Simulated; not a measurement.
Calculated with an electronic-structure code (gas phase, PBE0-D4/def2-TZVP geometries, no zero-point term in ΔE). CCSD(T)/CBS adds triple-zeta CCSD(T) − MP2 to the extrapolated MP2 energy (def2 sets, frozen cores). Functionals use def2-TZVPP. B3LYP here is the variant with VWN-RPA as its local correlation; programs differ in this. HSE06 is defined as in plane-wave codes. Elements past krypton have def2 core potentials. For Sn outer-core shells are correlated without core-valence functions, which leaves a few kJ/mol of doubt a bond. Each species was taken in one conformer, which may not be the lowest.

Consider the redistribution: `C[Si](C)(C)N` + `[F][Sn]([F])([F])[F]` → `C[Si](C)(N)F` + `[CH3][Sn]([F])([F])[F]`.

`C[Si](C)(C)N`:

```xyz
16

C     1.181    1.097    0.821
Si    0.060   -0.125   -0.059
C    -0.744    0.736   -1.511
C    -1.213   -0.753    1.157
N     0.885   -1.510   -0.688
H     0.617    1.954    1.202
H     1.686    0.628    1.671
H     1.953    1.480    0.147
H    -1.294    1.623   -1.185
H    -1.442    0.070   -2.022
H     0.003    1.065   -2.239
H    -1.918   -1.431    0.670
H    -1.780    0.073    1.595
H    -0.740   -1.296    1.981
H     1.495   -1.409   -1.484
H     1.251   -2.204   -0.056
```

`[F][Sn]([F])([F])[F]`:

```xyz
5

F     1.433    1.199   -0.171
Sn    0.000    0.000    0.000
F     0.660   -1.755    0.084
F    -1.138    0.171   -1.482
F    -0.955    0.385    1.569
```

`C[Si](C)(N)F`:

Z-matrix (Å, degrees):
```
C
Si 1 1.856
H 1 1.093 2 110.9
H 1 1.092 2 111.1 3 -120.2
H 1 1.092 2 110.7 3 119.3
C 2 1.856 1 114.8 3 179.0
N 2 1.707 1 108.9 3 56.6
F 2 1.615 1 106.0 3 -64.5
H 6 1.093 2 110.9 1 -178.9
H 6 1.092 2 111.1 1 -58.7
H 6 1.092 2 110.7 1 61.8
H 7 1.007 2 120.9 1 -43.3
H 7 1.007 2 120.9 1 169.1
```

`[CH3][Sn]([F])([F])[F]`:

Cartesian coordinates in Å:
```
C 1.017 -0.526 -0.402
Sn -0.745 0.385 0.295
F -1.651 1.425 -1.009
F -2.059 -0.833 0.920
F -0.481 1.578 1.747
H 0.759 -1.195 -1.222
H 1.696 0.252 -0.746
H 1.463 -1.085 0.418
```

| level | ΔE (kJ/mol) | difference from CCSD(T)/CBS |
| --- | --- | --- |
| LDA (SPW92) | -157.9 | -4.9 |
| PBE-D4 | -143.5 | 9.5 |
| revPBE-D4 | -137.1 | 15.9 |
| BLYP-D4 | -147.9 | 5.1 |
| r2SCAN-D4 | -149.1 | 3.9 |
| B97M-V | -142.3 | 10.7 |
| PBE0-D4 | -149.9 | 3.1 |
| B3LYP-D4 | -154.4 | -1.4 |
| r2SCAN0-D4 | -155.5 | -2.5 |
| HSE06-D4 | -149.7 | 3.3 |
| CAM-B3LYP-D4 | -157.1 | -4.1 |
| ωB97X-V | -148.6 | 4.4 |
| B2PLYP | -155.5 | -2.5 |
| PBE-QIDH | -154.2 | -1.2 |
| PBE | -145.8 | 7.2 |
| revPBE | -142.6 | 10.4 |
| BLYP | -152.2 | 0.8 |
| r2SCAN | -150.0 | 3.0 |
| PBE0 | -152.0 | 1.0 |
| r2SCANh | -152.8 | 0.2 |
| r2SCAN0 | -156.5 | -3.5 |
| HSE06 | -151.6 | 1.4 |
| BHLYP | -162.7 | -9.7 |
| CAM-B3LYP | -159.2 | -6.2 |
| LC-ωPBE | -148.6 | 4.4 |
| RPA@PBE/def2-TZVPP | -148.9 | 4.1 |
| HF/def2-SVP | -165.6 | -12.6 |
| MP2/def2-SVP | -137.0 | 16.0 |
| CCSD/def2-SVP | -144.0 | 9.0 |
| HF/def2-TZVPP | -160.4 | -7.4 |
| MP2/def2-TZVPP | -156.2 | -3.2 |
| SCS-MP2/def2-TZVPP | -154.1 | -1.1 |
| CCSD/def2-TZVPP | -156.9 | -3.9 |
| CCSD(T)/def2-TZVPP | -153.8 | -0.8 |
| HF/def2-QZVPP | -156.6 | -3.6 |
| MP2/def2-QZVPP | -154.4 | -1.4 |
| SCS-MP2/def2-QZVPP | -152.0 | 1.0 |
| HF/CBS(def2) | -156.1 | -3.1 |
| MP2/CBS(def2) | -155.4 | -2.4 |
| CCSD/CBS(def2) | -156.1 | -3.1 |
| CCSD(T)/CBS | -153.0 | 0 |

Problem. What do rigid-rotor, harmonic-oscillator terms from PBE0-D4/def2-TZVP frequencies (298.15 K, 1 bar) make of the CCSD(T)/CBS value? (Best estimate.)

Solution. The program gave: ΔZPE = +2.0 kJ/mol, ΔH = -150.7 kJ/mol, ΔS = 24 J/(mol·K), ΔG = -157.8 kJ/mol. Modes under 50 cm⁻¹ make the entropy rough.

Largest T1 diagnostic among the species: 0.015.

At CCSD(T), def2-SVP lies +11.6 kJ/mol from the extrapolated value and def2-TZVPP −0.8 kJ/mol. Leaving LDA and LC-ωPBE aside and taking each functional with its dispersion term where it has one, the values, not all of them listed here, spread over 23.6 kJ/mol, from BHLYP-D4 to revPBE-D4. LDA lies −12.1 kJ/mol from PBE without D4.

CCSD(T)/CBS has its own doubt, a few kJ/mol and more with outer-core shells, so smaller differences from it don't rank the levels.

Wall times of runs on species here (5 to 16 atoms): BLYP-D4/def2-TZVPP single point (4 runs), 1.4 to 1.9 s each; PBE-D4/def2-TZVPP single point (4 runs), 1.7 to 2.5 s each; CAM-B3LYP-D4/def2-TZVPP single point (4 runs), 2.1 to 3.2 s each; r2SCAN0-D4/def2-TZVPP single point (4 runs), 2.8 to 5.5 s each; PBE0-D4/def2-TZVP relaxation (4 runs), 15 to 46 s each; CCSD(T)/def2-TZVPP single point (4 runs), 2.1 to 3.9 min each. They ran on 2 to 8 threads of Arm Neoverse V2 or Intel Xeon at 2.8 GHz (where recorded). Some hosts were shared, and the program was a development build.
